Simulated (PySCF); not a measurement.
# The 6-electron isoelectronic series, non-relativistic

Calculated with PySCF 2.14 from differences of total energies of unrestricted determinants, without spin-orbit coupling. Each ion has its own even-tempered basis scaled to its charge (17s11p6d5f for the first); frozen: nothing. Ionisation energies in eV, correlation energies of the ion in mhartree.

```
   ion      configuration      UHF  MP2 (all electrons)  E_corr CCSD(T)  NIST (with spin-orbit, Breit and QED)
   F³⁺  [He] 2s2 2p2 (3P)   86.925               87.381             n/a                     87.175 ± 0.017 (s)
 Ni²²⁺  [He] 2s2 2p2 (3P)   1997.4               1997.0          -243.1                       2008.1 ± 1.3 (s)
 Ge²⁶⁺  [He] 2s2 2p2 (3P)   2712.7               2712.1          -256.3                       2737.1 ± 2.3 (s)
 Dy⁶⁰⁺  [He] 2s2 2p2 (3P)  13187.6              13185.3             n/a                         14144 ± 10 (t)
 Au⁷³⁺  [He] 2s2 2p2 (3P)  19271.0              19268.0          -405.7                         21470 ± 90 (t)
Sg¹⁰⁰⁺  [He] 2s2 2p2 (3P)  35579.3              35574.9          -490.1                        44900 ± 500 (t)
```

**Question.** Interpolate the row of Br²⁹⁺.

**Answer.** configuration [He] 2s2 2p2 (3P); UHF 3320.6; MP2 (all electrons) 3319.9; E_corr CCSD(T) -266.2; NIST (with spin-orbit, Breit and QED) 3361 ± 3 (s).

Each ion has its own basis, which adds noise of up to about 0.1 % along the series.

NIST values marked (s) are semi-empirical, (t) theoretical. Open shells are high-spin determinants of the terms that Hund's rules give.

All relativistic terms are absent from the calculated values; where these lie close to NIST, scalar and spin-orbit shifts of opposite sign can cancel.
